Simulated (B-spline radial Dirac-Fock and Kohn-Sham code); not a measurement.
L3 emission of Cf⁵⁺

System: californium as Cf⁵⁺, configuration [Rn] 5f7, inside a Watson sphere of charge -5 and radius 2 Å (a model of the Madelung potential; inside it an electron's potential energy is raised by 36.0 eV).

The computed values come from a radial finite-basis atomic code: independent-particle radiative and Coulomb Auger rates from relativistic LDA hole-state orbitals, with Dirac-Fock energies.

```tsv
line	multipole	energy (eV)	rate (s⁻¹)	share (%)
Lℓ (L3-M1)	E1	13136.1	3.61e+14	4.94
L3-M2	E2	13550.3	4.79e+12	0.0656
L3-M3	E2	14778.5	4.41e+12	0.0603
Lα2 (L3-M4)	E1	15418.7	5.51e+14	7.55
Lα1 (L3-M5)	E1	15655.4	4.84e+15	66.2
Lβ6 (L3-N1)	E1	18083.9	9.36e+13	1.28
Lβ15 (L3-N4)	E1	18909.1	1.13e+14	1.55
Lβ2 (L3-N5)	E1	18968.9	1.05e+15	14.3
L3-N6	E2	19367.0	1.86e+12	0.0255
L3-N7	E2	19382.8	1.02e+13	0.140
Lβ7 (L3-O1)	E1	19484.3	2.55e+13	0.349
L3-O4	E1	19767.6	2.40e+13	0.329
Lβ5 (L3-O5)	E1	19780.4	2.23e+14	3.05
L3-P1	E1	19855.2	5.72e+12	0.0783
```

The listed lines hold 99.9 % of the radiative rate. The radiative width is 4.81 eV in the length form and 4.88 eV in the velocity form; the two differ because the transition energies are not eigenvalue differences of the potential that gave the orbitals.
